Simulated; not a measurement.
Geometry optimisation, RKS PBE-D4/def2-SVP.

The input (input.yaml):

```yaml
crystal:
  periodic: [false, false, false]
  atoms:
    - { symbol: C, position_ang: [0.9673, -0.4168, -1.639] }
    - { symbol: C, position_ang: [-0.2106, -0.7712, -1.0562] }
    - { symbol: Cl, position_ang: [-0.4913, -2.4646, -0.6954] }
    - { symbol: S, position_ang: [-1.4115, 0.4317, -0.6526] }
    - { symbol: Sn, position_ang: [-0.5691, 0.8093, 1.5358] }
    - { symbol: H, position_ang: [1.0785, 0.6908, -1.8898] }
    - { symbol: H, position_ang: [1.7184, -1.0887, -1.8989] }
    - { symbol: H, position_ang: [-0.5185, -0.6701, 2.4432] }
    - { symbol: H, position_ang: [-1.5496, 2.0143, 2.4353] }
    - { symbol: H, position_ang: [-2.20279, 1.48967, -1.05129] }
basis:
  gaussian: { orbitals: def2-SVP }
hamiltonian:
  xc: pbe
  dispersion: d4
relax:
  f_tol: 0.02
  max_steps: 50
```

Run as:

```bash
$ dft run input.yaml --threads 2 --pin off --max-ram 3072MiB --backend cpu --events-out ev --progress --plain --runs-dir out
```

Problem. Where does it end, and by what steps?

Solution. It converged. After 32 steps the energy has fallen by 3.162 eV; H8 moved furthest, 1.32 Å.

```csv
step,energy less start (eV),largest force component (eV/Å),accepted
0,0.0000,3.101,yes
2,-2.3257,1.477,yes
4,-2.9434,1.460,yes
6,-3.0930,0.388,yes
8,-3.1196,0.086,yes
10,-3.1185,0.153,no
12,-3.1261,0.120,yes
14,-3.1278,0.087,yes
16,-3.1287,0.039,yes
18,-3.1297,0.036,yes
20,-3.1315,0.097,yes
22,-3.1419,0.214,yes
24,-3.1486,0.140,yes
26,-3.1598,0.054,yes
28,-3.1614,0.066,yes
30,-3.1619,0.024,yes
32,-3.1621,0.019,yes
```

```xyz
10
Properties=species:S:1:pos:R:3
C 0.714 -0.321 -2.111
C -0.020 -0.769 -1.079
Cl 0.190 -2.342 -0.375
S -1.346 0.107 -0.250
Sn -0.379 0.675 2.337
H 0.550 0.681 -2.532
H 1.498 -0.956 -2.547
H -1.733 -0.390 2.864
H -1.562 2.018 2.045
H -1.101 1.322 -0.821
```

Time of the run: 61 s on 2 threads of Intel(R) Xeon(R) Platinum 8488C (Sapphire Rapids), on a shared host, peak memory 0.26 GiB.
